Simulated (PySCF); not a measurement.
A series of related molecules.

All values: CAM-B3LYP/def2-SVPD (PySCF) at PBE0-D3(BJ)/def2-SVP geometries, gas phase, one conformer each. Core orbitals are frozen in the response; Δα² is half the sum of the squared differences of the principal polarisabilities. The calculation is non-relativistic, for germanium too.

(1) Rank by vertical ionisation energy (ΔSCF), lowest first.
A. `[CH2]1C[CH2][GeH]1[B](F)F`
B. `C=[CH][GeH]1[CH2]C[CH2]1`
C. `c1cs[c]([GeH]2[CH2]C[CH2]2)c1`
D. `[C]([GeH]1[CH2]C[CH2]1)(=O)O`

(2) Rank by HOMO–LUMO gap, lowest first.
A. `F[B](F)[GeH]1[CH2]C[CH2]1`
B. `[GeH]1([CH]=C)[CH2]C[CH2]1`
C. `c1cs[c]([GeH]2[CH2]C[CH2]2)c1`

(3) Rank by mean static polarisability, highest first.
A. `C=[CH][GeH]1[CH2]C[CH2]1`
B. `c1cs[c]([GeH]2[CH2]C[CH2]2)c1`
C. `F[B](F)[GeH]1[CH2]C[CH2]1`
D. `O[C](=O)[GeH]1[CH2]C[CH2]1`

## Answers

(1) C (8.54 eV), B (9.31 eV), D (9.75 eV), A (9.89 eV).

(2) C (8.24 eV), A (8.96 eV), B (9.20 eV).

(3) B (18.84 Å³), A (13.45 Å³), D (12.39 Å³), C (11.64 Å³).

All values together:

```tsv
SMILES	formula	μ (D)	HOMO (eV)	LUMO (eV)	α (Å³)	Δα (Å³)	electrons	α per electron (Å³)	ΔSCF removal energy (eV)
F[B](F)[GeH]1[CH2]C[CH2]1	C3H7BF2Ge	1.36	-9.13	-0.17	11.64	2.97	80	0.146	9.89
C=[CH][GeH]1[CH2]C[CH2]1	C5H10Ge	0.48	-8.63	0.57	13.45	6.53	72	0.187	9.31
c1cs[c]([GeH]2[CH2]C[CH2]2)c1	C7H10GeS	0.49	-7.99	0.25	18.84	9.17	100	0.188	8.54
O=[C](O)[GeH]1[CH2]C[CH2]1	C4H8GeO2	1.33	-8.99	0.29	12.39	3.65	80	0.155	9.75
```

Conformers: `[F:1][B:2]([F:3])[GeH:4]1[CH2:5][CH2:6][CH2:7]1` with F1–B2–Ge4–C5 -45°, B2–Ge4–C5–C6 92°, Ge4–C5–C6–C7 23°, C5–C6–C7–Ge4 -23°, B2–Ge4–C7–C6 -91°; `[CH2:1]=[CH:2][GeH:3]1[CH2:4][CH2:5][CH2:6]1` with C1–C2–Ge3–C4 135°, C2–Ge3–C4–C5 133°, Ge3–C4–C5–C6 -22°, C4–C5–C6–Ge3 22°, C2–Ge3–C6–C5 -133°; `[cH:1]1[cH:2][s:3][c:4]([GeH:5]2[CH2:6][CH2:7][CH2:8]2)[cH:9]1` with S3–C4–Ge5–C6 48°, C4–Ge5–C6–C7 -130°, Ge5–C6–C7–C8 19°, C6–C7–C8–Ge5 -19°, C4–Ge5–C8–C7 130°; `[O:1]=[C:2]([OH:3])[GeH:4]1[CH2:5][CH2:6][CH2:7]1` with O1–C2–O3–H 0°, O1–C2–Ge4–C5 39°, C2–Ge4–C5–C6 -87°, Ge4–C5–C6–C7 -23°, C5–C6–C7–Ge4 23°, C2–Ge4–C7–C6 87°.

Time and hardware: 4 timed runs behind this (TDDFT CAM-B3LYP/def2-SVPD; inputs of 14 to 19 atoms) took 2.7 to 21 min of wall time each, on one thread of various Arm Neoverse and Intel Xeon processors. The hosts were shared with other jobs.
